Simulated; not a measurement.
Reactions of dimethylacetamide.

Computed with an electronic-structure code on PBE0-D4/def2-TZVP structures; ΔE is electronic, products minus reactants. CCSD(T)/CBS adds triple-zeta CCSD(T) − MP2 to the extrapolated MP2 energy (def2 sets, frozen cores). This one scheme is used for every species. Functionals use def2-TZVPP. Elements past krypton have def2 core potentials. For Ge, Sn, Ta outer-core shells are correlated without core-valence functions, which leaves a few kJ/mol of doubt a bond. Scalar relativity is left out up to krypton. Each species was taken in one conformer, which may not be the lowest. Close contacts that the SMILES don't draw, and that count in the energies: Sn···O 2.65 Å in `CC(=O)[O][SnH3]`.

```json
{"reaction": "dimethylacetamide + `O[Si]O` → `CO[Si]O` + `CNC(C)=O`", "CCSD(T)/CBS(def2) (kJ/mol)": "29"}
{"reaction": "dimethylacetamide + `NC[SiH2]N` → `CN[SiH2]CN` + `CNC(C)=O`", "CCSD(T)/CBS(def2) (kJ/mol)": "15"}
{"reaction": "dimethylacetamide + `[OH][SnH3]` → `CC(=O)[O][SnH3]` + dimethylamine", "CCSD(T)/CBS(def2) (kJ/mol)": "-17"}
{"reaction": "dimethylacetamide + `[OH][GeH]([F])[SH]` → `C[O][GeH]([F])[SH]` + `CN(C)C=O`", "CCSD(T)/CBS(def2) (kJ/mol)": "?"}
{"reaction": "dimethylacetamide + NH₃ → `CC(N)=O` + dimethylamine", "CCSD(T)/CBS(def2) (kJ/mol)": "?"}
{"reaction": "dimethylacetamide + `[NH]=[Ta]([F])([F])[F]` → `C[N]=[Ta]([F])([F])[F]` + `CN(C)C=O`", "CCSD(T)/CBS(def2) (kJ/mol)": "27"}
```

**Question.** Fill in the missing values. (Best estimate.)

**Answer.** Computed: dimethylacetamide + `[OH][GeH]([F])[SH]` → `C[O][GeH]([F])[SH]` + `CN(C)C=O`: +69.2 kJ/mol; dimethylacetamide + NH₃ → `CC(N)=O` + dimethylamine: +21.3 kJ/mol.

Largest T1 diagnostic: 0.019, for `[NH]=[Ta]([F])([F])[F]`.

Wall-clock times of runs on species here (4 to 15 atoms): PBE0-D4/def2-TZVPP single point (16 runs), 0.46 to 11 s each on 2 to 4 threads, plus one NVIDIA H100 GPU for one of the runs; PBE0-D4/def2-TZVP vibrational analysis (12 runs), 7.5 s to 5.4 min each on 2 to 4 threads, plus one NVIDIA H100 GPU for one of the runs. They ran on various AMD EPYC and Arm Neoverse processors (where recorded). Some hosts and some GPUs were shared, so the times are rough. The program was a development build.
